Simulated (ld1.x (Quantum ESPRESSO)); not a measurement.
**Building the RRKJ potential for francium (Fr) (LDA (PZ), scalar-relativistic).**

- Element: Fr (Z = 87)
- Generator: ld1.x (Quantum ESPRESSO) 7.5
- Type: norm-conserving RRKJ (Kleinman–Bylander form)
- Functional: LDA (PZ)
- Relativity: scalar-relativistic
- Frozen core: [Xe] 4f14 5d10
- Valence charge: 9
- Reference configuration: 6s2 6p6 6d0 7s0 7p0 (charge +1)
- Partial waves: 6s (bound): rc 3.48 bohr; 6p (bound): rc 4.04 bohr; 6d (bound, empty): rc 4.46 bohr
- Local potential: the d channel
- Core correction: none
- rho0: 0.001

All-electron outer shells of the reference configuration (LDA (PZ), scalar-relativistic, ld1.x):

```
shell  level (eV)  outermost node (bohr)  outermost maximum (bohr)
   5d      -63.07                   0.47                      0.91
   6s      -34.05                   0.88                      1.58
   6p      -17.61                   1.01                      1.93
   7s       -6.00                   2.09                      4.04
   6d       -4.15                   1.28                      3.23
   7p       -3.26                   2.69                      5.46
```

Results:

```json
{
 "Cutoffs needed": "12 Ry and 15 Ry (the cutoffs (Ry, on a coarse ladder) from which the occupation-weighted sum of valence levels, in a spherical-Bessel basis at the reference potential, stays within 10 and 1 mRy of its value at 400 Ry)",
 "Ghost test": "no extra level below or beside the all-electron valence levels (s, p, d, f tested) (spherical-Bessel basis up to 400 Ry, 20 bohr box)",
 "Configuration tests": "no test is counted, since the test run did not reproduce the reference configuration"
}
```

Generation and tests took about 9.4 s on one core of a shared server CPU.
